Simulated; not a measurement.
CH$_{10}$O$_{2}$Si$_{2}$, singlet: a relaxation.

in.yaml

```yaml
crystal:
  periodic: [false, false, false]
  atoms:
    - {symbol: Si, position_ang: [-0.597540, 0.404750, 0.325814]}
    - {symbol: H, position_ang: [0.830618, 0.729630, -0.685509]}
    - {symbol: O, position_ang: [-1.450313, 0.021034, -1.025183]}
    - {symbol: Si, position_ang: [-1.097370, 0.155548, -2.626753]}
    - {symbol: H, position_ang: [-0.544607, 1.829091, 0.748761]}
    - {symbol: H, position_ang: [-1.474714, -0.234434, 1.356917]}
    - {symbol: H, position_ang: [1.309729, 0.053475, 0.145684]}
    - {symbol: O, position_ang: [0.841160, -0.566863, 0.927535]}
    - {symbol: C, position_ang: [1.236489, -0.707336, 2.291912]}
    - {symbol: H, position_ang: [-2.314637, -0.251421, -3.370831]}
    - {symbol: H, position_ang: [-0.744537, 1.552250, -2.991759]}
    - {symbol: H, position_ang: [0.027932, -0.741839, -2.996242]}
    - {symbol: H, position_ang: [1.741478, 0.196425, 2.637854]}
    - {symbol: H, position_ang: [1.900589, -1.566322, 2.378041]}
    - {symbol: H, position_ang: [0.335722, -0.873888, 2.883658]}
basis:
  gaussian: {orbitals: def2-SVP}
hamiltonian: {xc: lda}
relax: {f_tol: 0.03, max_steps: 60, escape_saddle: true}
```

Run by:

```bash
dft run in.yaml --threads 8 --pin off --events-out ev --progress --plain --max-ram 19148MiB
```

What the program printed:

```
Error: invalid value for `relax.escape_saddle`: a Gaussian basis doesn't support `true`; leave it out, and run phonons on the result
```

Hardware: 8 CPU threads of an Arm Neoverse V2, shared host. Wall time 0.05 s; peak host memory 0.77 GiB.


The program refused the input.